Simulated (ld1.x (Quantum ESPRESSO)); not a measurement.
Cutoff test, astatine, TM semilocal

At (Z = 85), norm-conserving Troullier–Martins (semilocal form), made with ld1.x (Quantum ESPRESSO) 7.5 (PBEsol, scalar-relativistic). Core [Xe] 4f14 5d10, reference 6s2 6p5. Waves: 6p (bound): rc 2.15 bohr; 6d channel at 0.25 Ry: rc 2.15 bohr; 6s (bound): rc 1.65 bohr. Local part: the s channel. Core correction: a·sin(br)/r model core, default radius (core density twice the valence density).

The pseudo-atom Hamiltonian at the reference potential is diagonalised in spherical Bessel functions j_l(qr) that vanish at 20 bohr, with q² up to the cutoff. All-electron valence levels (Ry): 6p -0.4919, 6s -1.4284.

Problem. How do the lowest levels (Ry) of each channel move with the cutoff, and are there ghosts?

Solution.

| cutoff (Ry) | p #1 | p #2 | d #1 | d #2 | s #1 | Σ f·Δε (mRy) |
| --- | --- | --- | --- | --- | --- | --- |
| 8 | -0.4673 | 0.0287 | 0.0606 | 0.1347 | -1.3451 | 289.6 |
| 12 | -0.4854 | 0.0280 | 0.0605 | 0.1344 | -1.4031 | 83.3 |
| 18 | -0.4909 | 0.0278 | 0.0605 | 0.1341 | -1.4071 | 47.9 |
| 25 | -0.4912 | 0.0277 | 0.0603 | 0.1334 | -1.4171 | 26.2 |
| 40 | -0.4919 | 0.0277 | 0.0600 | 0.1323 | -1.4268 | 3.4 |
| 50 | -0.4919 | 0.0277 | 0.0600 | 0.1320 | -1.4274 | 2.3 |
| 60 | -0.4919 | 0.0277 | 0.0599 | 0.1318 | -1.4281 | 0.7 |
| 80 | -0.4919 | 0.0277 | 0.0598 | 0.1315 | -1.4283 | 0.3 |
| 400 | -0.4919 | 0.0277 | 0.0598 | 0.1315 | -1.4284 | 0.0 |

Result: no extra level below or beside the all-electron valence levels (p, d, s tested); the semilocal form is local in each channel, so this says nothing of the separable form that plane-wave codes build from it; 10 mRy is reached at 35 Ry and 1 mRy at 60 Ry.

Run time: the run behind this took 1.6 s on one thread (processor not recorded).
